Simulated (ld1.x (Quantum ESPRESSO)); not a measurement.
## Transferability test, PAW potential for ytterbium (Yb)

ytterbium (Yb), PAW, made with ld1.x (Quantum ESPRESSO) 7.5 (PBEsol, scalar-relativistic). Core [Kr] 4d10 4f14, reference 5s2 5p6 5d0 6s1.5 6p0.5. Waves: 5s (bound): rcut 1.55, rcutus 1.80 bohr; 6s (bound): rcut 1.55, rcutus 1.80 bohr; 5p (bound): rcut 1.95, rcutus 2.15 bohr; 6p (bound): rcut 1.95, rcutus 2.15 bohr; 5d (bound, empty): rcut 1.65, rcutus 2.20 bohr; 5d channel at 3.85 Ry: rcut 1.65, rcutus 2.20 bohr. Local part: all-electron potential smoothed inside 1.95 bohr (lloc = -1). Core correction: Bessel-smoothed model core inside 1.60 bohr. Augmentation charge: BESSEL, radius 1.45 bohr.

Energies are relative to the spin-unpolarised reference configuration 5s2 5p6 5d0 6s1.5 6p0.5; without spin polarisation the order of configurations can differ from experiment.

Its overlap operator is not positive definite in a basis up to 400 Ry (lowest eigenvalue s -0.56, p -0.38, d -1.64), so the file is unfit for use: the generalised eigenproblem breaks down once the basis is large enough, and its test numbers describe a broken file.

```csv
valence configuration,charge,ΔE all-electron (eV),error AE − PS (meV)
5s2 5p6 5d0 6s2 6p0,0,-1.448,-1.5
5s2 5p6 5d0 6s1 6p0,+1,5.096,-15
5s2 5p6 5d0 6s0 6p0,+2,17.222,-114
5s2 5p5 5d0 6s2 6p0,+1,31.592,-516
5s2 5p6 5d0 6s1 6p1,0,1.493,-2.7
5s2 5p6 5d1 6s0 6p0,+1,8.000,-11
5s2 5p6 5d0.5 6s1.5 6p0,0,0.184,-5.9
```

The ghost test of this file was not conclusive.

The run behind this took 6.5 s of wall time on one thread (processor not recorded).
